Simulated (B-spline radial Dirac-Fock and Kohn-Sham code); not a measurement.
Electron momentum distribution of Pu⁷²⁺: Compton profiles

System: plutonium as Pu⁷²⁺, [Ar] 3d4.

Calculated with a B-spline atomic structure program, using the impulse approximation on Dirac-Fock densities. pz is in atomic units of momentum; subshell profiles are per electron, for a selection of subshells; open shells are spread over both j values by their weights.

```csv
pz,J total,J 2s1/2,J 3p1/2,J 3p3/2,J 3d5/2
5,0.5023,0.0239,0.0303,0.0331,0.0226
7,0.4647,0.0224,0.0287,0.0306,0.0225
10,0.3931,0.0195,0.0240,0.0240,0.0217
15,0.2712,0.0140,0.0132,0.0111,0.0178
20,0.1835,0.00904,0.00533,0.00384,0.0120
30,0.09457,0.00292,0.00133,0.00173,0.00369
40,0.05292,0.000972,0.00124,0.00144,0.000961
60,0.01948,0.000617,0.000606,0.000438,7.62e-05
100,0.004851,0.000354,8.82e-05,3.38e-05,1.52e-06
```

Question: What is the peak value J(0), and which subshell contributes most to it?

Answer: J(0) = 0.5428. The 3p3/2 subshell gives the largest part, 25 %.

Mean momentum ⟨p⟩ by subshell (a.u.): 1s1/2 116, 2s1/2 41.5, 2p1/2 53.7, 2p3/2 42.7, 3s1/2 21.7, 3p1/2 25.6, 3p3/2 22.5, 3d3/2 26.8, 3d5/2 25.8.
